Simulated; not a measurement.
Consider the ligand exchange at a Ge–C bond: `FB[CH2][GeH3]` + `OC[TeH]` → `[GeH3][O]C[TeH]` + `CBF`.

Isolated molecules relaxed with PBE0-D4/def2-TZVP; ΔE leaves out vibrations. CBS: MP2 limit from def2 TZ/QZ plus the TZ coupled-cluster correction, frozen cores. This one scheme is used for every species. Functionals use def2-TZVPP. B3LYP here is the variant with VWN-RPA as its local correlation; programs differ in this. def2 core potentials past Kr. For Ge, Te outer-core shells are correlated without core-valence functions, which leaves a few kJ/mol of doubt a bond. Scalar relativity is left out up to krypton. Each species was taken in one conformer, which may not be the lowest.

`FB[CH2][GeH3]`:

Cartesian coordinates in Å:
```
F 1.793 0.792 -1.481
B 0.960 1.125 -0.500
C -0.457 0.525 -0.459
Ge -0.422 -1.107 0.659
H 1.398 1.858 0.344
H -0.829 0.216 -1.439
H -1.178 1.186 0.027
H 0.058 -0.766 2.079
H -1.846 -1.681 0.730
H 0.522 -2.148 0.040
```

`OC[TeH]`:

Cartesian coordinates in Å:
```
O 0.427 1.111 -0.882
C -0.468 0.265 -0.241
Te 0.127 -0.374 1.754
H 1.281 0.673 -0.949
H -0.672 -0.658 -0.790
H -1.397 0.814 -0.104
H 0.702 -1.832 1.212
```

`[GeH3][O]C[TeH]`:

Cartesian coordinates in Å:
```
Ge 1.683 0.135 0.564
O 0.331 -0.225 -0.554
C -0.951 -0.287 -0.023
Te -2.417 -0.698 -1.548
H 1.423 1.504 1.218
H 2.926 0.138 -0.328
H 1.733 -0.965 1.641
H -1.263 0.647 0.455
H -1.077 -1.107 0.695
H -2.389 0.858 -2.119
```

`CBF`:

Z-matrix (Å, degrees):
```
C
B 1 1.553
H 1 1.096 2 109.6
H 1 1.091 2 114.0 3 122.5
H 1 1.096 2 109.7 3 -114.9
F 2 1.327 1 120.6 3 -122.2
H 2 1.202 1 123.5 3 57.8
```

| level | ΔE (kJ/mol) | difference from CCSD(T)/CBS |
| --- | --- | --- |
| PBE-D4 | -13.5 | 5.4 |
| r2SCAN-D4 | -18.9 | 0.0 |
| PBE0-D4 | -14.3 | 4.6 |
| B3LYP-D4 | -24.6 | -5.7 |
| ωB97X-V | -24.2 | -5.3 |
| ωB97M-V | -20.7 | -1.8 |
| B2PLYP | -25.1 | -6.2 |
| PBE | -13.1 | 5.8 |
| r2SCAN | -18.6 | 0.3 |
| PBE0 | -13.8 | 5.1 |
| B3LYP | -24.0 | -5.1 |
| HF/def2-TZVPP | -35.5 | -16.6 |
| MP2/def2-TZVPP | -21.4 | -2.5 |
| SCS-MP2/def2-TZVPP | -26.2 | -7.3 |
| CCSD/def2-TZVPP | -22.0 | -3.1 |
| CCSD(T)/def2-TZVPP | -20.8 | -1.9 |
| HF/def2-QZVPP | -37.3 | -18.4 |
| MP2/def2-QZVPP | -20.9 | -2.0 |
| SCS-MP2/def2-QZVPP | -25.7 | -6.8 |
| HF/CBS(def2) | -37.6 | -18.7 |
| MP2/CBS(def2) | -19.4 | -0.5 |
| CCSD/CBS(def2) | -20.1 | -1.2 |
| CCSD(T)/CBS | -18.9 | 0 |

Largest T1 diagnostic among the species: 0.012.

In def2-TZVPP, CCSD(T) changes the Hartree–Fock value by +14.6 kJ/mol (the triples alone add +1.2 kJ/mol) and MP2 changes it by +14.1 kJ/mol.

CCSD(T)/CBS has its own doubt, a few kJ/mol and more with outer-core shells, so smaller differences from it don't rank the levels.

Wall-clock times of runs on species here (7 to 10 atoms): PBE-D4/def2-TZVPP single point (4 runs), 2.2 to 3.3 s each on 2 to 4 threads; B3LYP-D4/def2-TZVPP single point (4 runs), 2.1 to 5.5 s each on 2 to 4 threads; wB97X-V/def2-TZVPP single point (4 runs), 3.9 to 8 s each on 2 to 4 threads; CCSD(T)/def2-QZVPP single point, 14 s on one NVIDIA H100 GPU, with 2 threads; PBE0-D4/def2-TZVP relaxation (4 runs), 18 to 51 s each on 2 to 4 threads; CCSD(T)/def2-TZVPP single point (4 runs), 12 s to 1.8 min each on 2 to 4 threads. They ran on various AMD EPYC, Arm Neoverse and Intel Xeon processors. The hosts and some GPUs were shared, and the program was a development build.
